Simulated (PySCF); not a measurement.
Choosing a molecule for a target property.

Species are written as SMILES; each is one conformer at its optimised geometry, gas phase, non-relativistic unless stated. Electronic properties by PySCF.

Dipoles, sizes and rotational constants follow the conformer. The torsions of the flexible species, by atom-mapped SMILES:
- `[CH3:1]/[N:2]=[CH:3]/[CH2:4][N:5]([CH3:6])[GeH3:7]`: N2–C3–C4–N5 -15°, C3–C4–N5–C6 -78°
- `[CH2:1]=[C:2]([O:3][SiH3:4])[C:5]([F:6])([F:7])[F:8]`: C1–C2–O3–Si4 139°, C1–C2–C5–F6 -4°
- `[CH3:1][O:2][C:3](=[O:4])[SiH2:5][CH2:6][GeH3:7]`: C1–O2–C3–O4 -1°, O2–C3–Si5–C6 29°, C3–Si5–C6–Ge7 -56°

The conformers of `FC(F)C1CO[SiH2]OC1`, `FC(F)[C@H]1CCO[SiH2]O1` and `FC(F)O[C@H]1CC[SiH2]O1` aren't listed.

Question: Wanted: lowest singlet excitation between 6 eV and 7 eV (TDDFT CAM-B3LYP/def2-SVPD) and HOMO–LUMO gap below 10.7 eV (CAM-B3LYP/def2-SVPD), at PBE0-D3(BJ)/def2-SVP geometries. Which candidate meets both?
A. `FC(F)[C@H]1CCO[SiH2]O1`
B. `C/N=C/C[N](C)[GeH3]`
C. `C=C(O[SiH3])C(F)(F)F`
D. `FC(F)C1CO[SiH2]OC1`

Answer: C. Computed values:
```
               species  lowest singlet excitation  HOMO–LUMO gap
   C/N=C/C[N](C)[GeH3]                    5.06 eV        8.44 eV
  C=C(O[SiH3])C(F)(F)F                    6.76 eV        9.61 eV
FC(F)[C@H]1CCO[SiH2]O1                    7.29 eV       10.50 eV
    FC(F)C1CO[SiH2]OC1                    7.51 eV       10.81 eV
```

Question: Wanted: lowest triplet excitation (Tamm–Dancoff) between 4.2 eV and 7 eV (TDA CAM-B3LYP/def2-SVPD) and vertical ionisation energy below 10 eV (ΔSCF CAM-B3LYP/def2-SVPD), at PBE0-D3(BJ)/def2-SVP geometries. Which candidate meets both?
A. `FC(F)C1CO[SiH2]OC1`
B. `C=C(O[SiH3])C(F)(F)F`
C. `C/N=C/C[N](C)[GeH3]`
D. `FC(F)[C@H]1CCO[SiH2]O1`

Answer: C. Computed values:
```
               species  lowest triplet excitation (Tamm–Dancoff)  vertical ionisation energy
  C=C(O[SiH3])C(F)(F)F                                   4.06 eV                     9.89 eV
   C/N=C/C[N](C)[GeH3]                                   4.42 eV                     7.99 eV
FC(F)[C@H]1CCO[SiH2]O1                                   6.90 eV                    10.24 eV
    FC(F)C1CO[SiH2]OC1                                   7.12 eV                    10.53 eV
```

Question: Wanted: static isotropic polarisability between 90 au and 100 au (CAM-B3LYP/def2-SVPD) and HOMO energy above -8 eV (CAM-B3LYP/def2-SVPD), at PBE0-D3(BJ)/def2-SVP geometries. Which candidate meets both?
A. `C=C(O[SiH3])C(F)(F)F`
B. `COC(=O)[SiH2][CH2][GeH3]`
C. `[GeH3][N](C/C=N/C)C`
D. `FC(C1CO[SiH2]OC1)F`
E. `[SiH2]1CC[C@H](OC(F)F)O1`

Answer: C. Computed values:
```
                 species  static isotropic polarisability  HOMO energy
    C=C(O[SiH3])C(F)(F)F                          70.0 au     -9.05 eV
      FC(C1CO[SiH2]OC1)F                          76.8 au     -9.73 eV
[SiH2]1CC[C@H](OC(F)F)O1                          79.4 au    -10.15 eV
     [GeH3][N](C/C=N/C)C                          97.0 au     -7.45 eV
COC(=O)[SiH2][CH2][GeH3]                         101.5 au     -9.19 eV
```

Timing: 6 timed runs behind this (TDDFT CAM-B3LYP/def2-SVPD; inputs of 13 to 19 atoms) took 90 s to 7.3 min of wall time each (median 5.5 min), on one thread of Arm Neoverse V1 or Arm Neoverse V2. The hosts were shared with other jobs.
